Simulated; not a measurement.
Spin states of MnH2, started bent 150. Each multiplicity (6, 8) was relaxed separately, from its own PBE0/def2-TZVP geometry; that of the sextet:

```xyz
3

Mn     0.0000     0.0001    -0.0008
H      1.6921     0.0195     0.0147
H     -1.6922    -0.0195    -0.0139
```

Charge 0. Energies are electronic, without zero-point terms. Runs at multiplicity 2, 4 are not shown (unconverged, doubtful or too high), so this orders the listed states alone. The multiplicity alone is fixed; the spatial state is the one that the search reached.

Results with frozen-core CCSD(T)/def2-TZVP (unrestricted):

| state | ΔE (kcal/mol) | <S²> of the reference | point group | bonding | Hessian |
|---|---|---|---|---|---|
| sextet | 0.0 | 8.79 | D∞h | same bonds, linear | minimum |
| octet | 68.3 | 15.75 | Cs | separated HMn + H (closest contact H···H 3.5 Å) | minimum of the loosely bound pieces |

- sextet: distances Mn1–H2 1.695 Å, Mn1–H3 1.695 Å; angles at Mn1 180°.
- octet: distances Mn1–H2 1.739 Å.

Frozen core orbitals: 5, fewer than the noble-gas cores hold.
octet: Which piece holds the spin is not read from the run.
octet: Distances between the pieces and their soft modes are only loosely converged.
